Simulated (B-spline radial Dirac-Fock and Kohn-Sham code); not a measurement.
## Diagram lines of Lr

System: neutral lawrencium, configuration [Rn] 5f14 7s2 7p1.

The computed values come from a B-spline atomic structure program: relaxed Dirac-Fock hole states (ΔSCF) with Breit and QED corrections and a finite nucleus. A line energy is the difference of two single-hole energies; the list is a selection of electric-dipole transitions between resolved j subshells. Correlation and solid-state effects are left out.

```tsv
line	energy (keV)	wavelength (Å)	tabulated (keV)	difference (eV)
Kβ2' (K-N3)	151.431	0.081875	151.447	-16.0
Kβ2'' (K-N2)	150.984	0.082117	151.007	-22.7
Kβ1 (K-M3)	147.087	0.084293	147.110	-23.3
Kβ3 (K-M2)	145.476	0.085227	145.496	-20.5
Kα1 (K-L3)	130.599	0.094935	130.611	-11.8
Kα2 (K-L2)	123.854	0.10010	123.867	-12.7
Lγ4 (L1-O3)	29.779	0.41635	29.787	-7.9
Lγ6 (L2-O4)	28.923	0.42867	28.929	-5.8
Lγ3 (L1-N3)	28.566	0.43403	28.560	+6.1
Lγ2 (L1-N2)	28.119	0.44092	28.120	-0.6
Lγ1 (L2-N4)	27.908	0.44426	27.911	-3.3
Lγ5 (L2-N1)	26.918	0.46061	26.923	-5.3
Lβ3 (L1-M3)	24.222	0.51187	24.223	-1.2
Lβ1 (L2-M4)	23.924	0.51823	23.927	-2.5
Lβ4 (L1-M2)	22.611	0.54835	22.609	+1.6
Lβ5 (L3-O5)	22.196	0.55860	–	–
Lβ7 (L3-O1)	21.838	0.56775	21.843	-5.0
Lβ2 (L3-N5)	21.241	0.58371	21.247	-6.3
Lη (L2-M1)	21.168	0.58571	21.173	-4.9
Lβ15 (L3-N4)	21.163	0.58586	21.167	-4.2
```

The tabulated energies are for the element in its standard state (xraylib 4.2 line table). The largest relative deviation is 0.03 %.
